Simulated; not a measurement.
Isoelectronic series with 73 electrons, each ion in its NIST ground configuration. All-electron calculation, scalar-relativistic Kohn-Sham, r2SCAN, spin-polarised, spherical densities, finite nucleus; open shells are filled with parallel spins first (spin-orbit coupling, left out, can overturn this in heavy ions); meta-GGA in the generalised Kohn-Sham scheme; Fermi nuclear charge, rms radius of each element as measured or else 0.836 A^(1/3) + 0.57 fm. Program: a radial shooting solver on a logarithmic mesh with Libxc functionals. Total energies (hartree) and orbital eigenvalues (hartree):

ion        configuration  E (hartree)      5d up    4f down      4f up    5p down
Ta     [Xe] 4f14 5d3 6s2  -15604.0051   -0.16287   -0.90492   -0.91531   -1.44822
Os3+       [Xe] 4f14 5d5  -17250.8221   -1.35479   -3.04032   -3.06566   -2.94567
Au6+       [Xe] 4f14 5d5  -19000.7476   -3.26740   -6.26286   -6.29733   -5.28355
Pb9+       [Xe] 4f14 5d5  -20856.0130   -5.66564  -10.21115  -10.25363   -8.12679
At12+      [Xe] 4f14 5d5  -22819.7749   -8.50182  -14.81901  -14.86894  -11.42828
Ra15+      [Xe] 4f14 5d5  -24895.1611  -11.75410  -20.05374  -20.11080  -15.16908
Pa18+      [Xe] 4f14 5d5  -27087.2497  -15.41035  -25.89576  -25.95973  -19.34044
Pu21+      [Xe] 4f14 5d5  -29399.1815  -19.46339  -32.33248  -32.40321  -23.93873
Bk24+      [Xe] 4f14 5d5  -31838.7123  -23.90859  -39.35471  -39.43205  -28.96301
Fm27+      [Xe] 4f14 5d5  -34409.6436  -28.74324  -46.95620  -47.04007  -34.41447
Lr30+      [Xe] 4f14 5d5  -37119.8267  -33.96565  -55.13196  -55.22226  -40.29551
Sg33+      [Xe] 4f14 5d5  -39977.8940  -39.57495  -63.87806  -63.97473  -46.60952

Estimate the row of Mt36+ ([Xe] 4f14 5d5).

Answer. E (hartree) -42992.1361; 5d up -45.57096; 4f down -73.19158; 4f up -73.29456; 5p down -53.36088.

Time and hardware: 13 timed runs behind this took 0.2 to 0.27 s of wall time each (median 0.23 s), on one thread (processor not recorded).
